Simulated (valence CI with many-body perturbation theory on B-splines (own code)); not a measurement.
Results of a calculation; reference values are marked as such.
**A CI+MBPT run for Lr³⁹⁺**

The program does CI of the valence electrons with many-body perturbation theory for a frozen closed Dirac-Fock core.

Command, and the settings that its task file holds:

```sh
python run_cv.py task.json out
```

```
atom Lr  Z=103  mass_number=266  rms_radius_fm=5.9465
core [Kr] 4d10 4f14
valence 5s4
avg = 1
basis = S
breit = 1
cap = 10000
capref = 1200
cscale = 1
de = 0.0
dress = 0
eps = 2e-08
extrap = 1
h = 0.27
hh = 1
l2 = 3
lcore = 6
maxit = 60
n2 = 5
natural = 1
nlev = 20
nno = [3, 3, 3, 2, 1]
nroot = 26
nsp = [3, 3, 2, 1, 0]
pt2 = 1
qed = 1
rpa = 1
s1 = 1
s2 = 1
s3 = 1
screen = 1
tol = 2e-05
whole = 1
```

(1) What became of the run, and why?

Answers

(1) It gave no result: a shell was given more electrons than it holds. The program said: "a valence shell holds more than 4l+2 electrons".
